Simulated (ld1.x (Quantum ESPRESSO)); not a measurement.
## francium: TM pseudisation with PBE, fully relativistic reference atom.

- Element: francium (Fr)
- Generator: ld1.x (Quantum ESPRESSO) 7.5
- Type: norm-conserving Troullier–Martins (Kleinman–Bylander form)
- Functional: PBE
- Relativity: fully relativistic
- Frozen core: [Xe] 4f14 5d10
- Valence charge: 9
- Reference configuration: 6s2 6p6 7s1 7p0
- Partial waves: 6s (bound): rc 2.85 bohr; 6p (bound): rc 2.70 bohr; 6d channel at 0.2 Ry: rc 2.30 bohr; 5f channel at 0.1 Ry: rc 2.65 bohr
- Local potential: all-electron potential smoothed inside 2.80 bohr (lloc = -2)
- Core correction: a·sin(br)/r model core, default radius (core density twice the valence density)

Open shells are filled in proportion to 2j + 1 (rel_dist='average').

Occupied shells without a wave of their own: 7s. They enter only through the test configuration that unscreens the potential, and ld1.x also counts them in the model core charge.

All-electron outer shells of the reference configuration (PBE, scalar-relativistic, ld1.x):

```json
{"shell": "5d", "level (eV)": "-57.62", "outermost node (bohr)": "0.47", "outermost maximum (bohr)": "0.90"}
{"shell": "6s", "level (eV)": "-28.45", "outermost node (bohr)": "0.88", "outermost maximum (bohr)": "1.58"}
{"shell": "6p", "level (eV)": "-12.21", "outermost node (bohr)": "1.01", "outermost maximum (bohr)": "1.93"}
{"shell": "7s", "level (eV)": "-2.17", "outermost node (bohr)": "2.12", "outermost maximum (bohr)": "4.58"}
{"shell": "7p", "level (eV)": "-0.61", "outermost node (bohr)": "2.81", "outermost maximum (bohr)": "7.00"}
```

Calculated quality:

| Item | Value |
| --- | --- |
| Cutoffs needed | 15 Ry and 30 Ry (the cutoffs (Ry, on a coarse ladder) from which the occupation-weighted sum of valence levels, in a spherical-Bessel basis at the reference potential, stays within 10 and 1 mRy of its value at 400 Ry) |
| Ghost test | no extra level below or beside the all-electron valence levels (s, p1/2, p3/2, d3/2, d5/2, f5/2, f7/2 tested) (spherical-Bessel basis up to 400 Ry, 20 bohr box) |
| Configuration tests | 1 of 5 tests not solved or not reliable; not counted: 6s2 6p6 7s0 7p1 (solver errors, printed error -2.3 eV) |

The potential misses its own reference levels by up to 0.7 eV. ld1.x takes every shell without a wave as core, so the model core holds the 7s electrons as well and exchange and correlation see them twice. This cancels in the reference configuration, but the file is broken for other ones, and its errors say nothing about a proper core correction.

Generation and tests took about 5.8 s on one core of a shared server CPU.
